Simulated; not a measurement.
System: LiCl, net charge 0, singlet state. SMILES: [Cl-].[Li+]
Structure (B3LYP-D3(BJ)/def2-TZVP minimum search):
```xyz
2

Li     0.0000     0.0000    -1.7144
Cl     0.0000     0.0000     0.3025
```
Charge 0, spin multiplicity 1.

Parts of the frozen-core correlation energy in def2-SVP (hartree). Frozen orbitals: 6; correlated occupied orbitals by spin: 4 and 4; virtual: 17 and 17. No spin-orbit coupling. Non-relativistic.

```json
[
 {"term": "reference (HF)", "value": "-466.87619"},
 {"term": "MP2 opposite-spin", "value": "___"},
 {"term": "MP2 same-spin", "value": "___"},
 {"term": "CCSD correlation", "value": "-0.14940"},
 {"term": "(T)", "value": "___"},
 {"term": "CCSDT minus CCSD(T)", "value": "-0.00019"},
 {"term": "CCSDT(Q) minus CCSD(T)", "value": "-0.00041"},
 {"term": "T1 diagnostic", "value": "0.009"},
 {"term": "largest doubles amplitude", "value": "0.032"}
]
```

Problem. What belongs in the gaps?

Solution. 
- MP2 opposite-spin, value: -0.10044
- MP2 same-spin, value: -0.03685
- (T), value: -0.00201
